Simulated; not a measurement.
`[BH2][GeH]([F])[GaH2]` + `C[SiH2]N` → `BN[SiH2]C` + `[F][GeH2][GaH2]` at 700 K and 1 bar (cleavage of the B–Ge bond).

Isolated molecules relaxed with PBE0-D4/def2-TZVP; ΔE leaves out vibrations. CBS: MP2 limit from def2 TZ/QZ plus the TZ coupled-cluster correction, frozen cores. This one scheme is used for every species. For Ga, Ge outer-core shells are correlated without core-valence functions, which leaves a few kJ/mol of doubt a bond. Scalar relativity is left out up to krypton. One conformer a species, not always the lowest.

```csv
species,CCSD(T)/CBS energy (Eh),H − E (kJ/mol),S (J/(mol·K))
`[BH2][GeH]([F])[GaH2]`,-4127.63451,195.9,498.4
`C[SiH2]N`,-386.08232,275.5,406.6
`BN[SiH2]C`,-411.50828,322.3,454.5
`[F][GeH2][GaH2]`,-4102.26260,144.6,430.0
```

H − E and S are ideal-gas, rigid-rotor, harmonic terms from PBE0-D4/def2-TZVP, for one conformer and one mirror image of each species. 1 Eh = 2625.50 kJ/mol, R = 8.31446 J/(mol·K).

**Question.** By hand: ΔE, ΔH, ΔS and ΔG.

**Answer.** ΔE = (-411.50828) + (-4102.26260) − (-4127.63451) − (-386.08232) = -0.05405 Eh = -141.9 kJ/mol. Δ(H − E) = 322.3 + 144.6 − 195.9 − 275.5 = -4.5, so ΔH = -146.4 kJ/mol. ΔS = 454.5 + 430.0 − 498.4 − 406.6 = -20.5 J/(mol·K). ΔG = -146.4 − 700 × (-20.5)/1000 = -132.1 kJ/mol.

**Question.** By hand: the equilibrium constant, and the temperature at which ΔG would vanish if ΔH and ΔS stayed fixed.

**Answer.** log₁₀ K = −ΔG/(RT ln 10) = 9.9. ΔG = 0 at ΔH/ΔS = 7141 K, far beyond where these terms or the molecules hold.

ΔH outweighs TΔS. A doubt of 5 kJ/mol in ΔE shifts log₁₀ K by 0.4 here. Other conformers and mirror images would add mixing entropy, several J/(mol·K) or more a flexible species. Modes under 60 cm⁻¹, often nearly free rotors, make the harmonic entropy too high. These are equilibria of isolated gas molecules and say nothing of rates. Largest T1 diagnostic: 0.014 (customary marks: 0.02 for closed shells, 0.045 for open ones).

Wall-clock times of runs on species here (7 to 12 atoms): PBE0-D4/def2-TZVP relaxation (4 runs), 20 to 37 s each; PBE0-D4/def2-TZVP vibrational analysis (4 runs), 43 s to 3.8 min each. They ran on 2 to 4 threads of AMD EPYC 7R13 or AMD EPYC 9R05 (where recorded). Some hosts were shared, and the program was a development build.
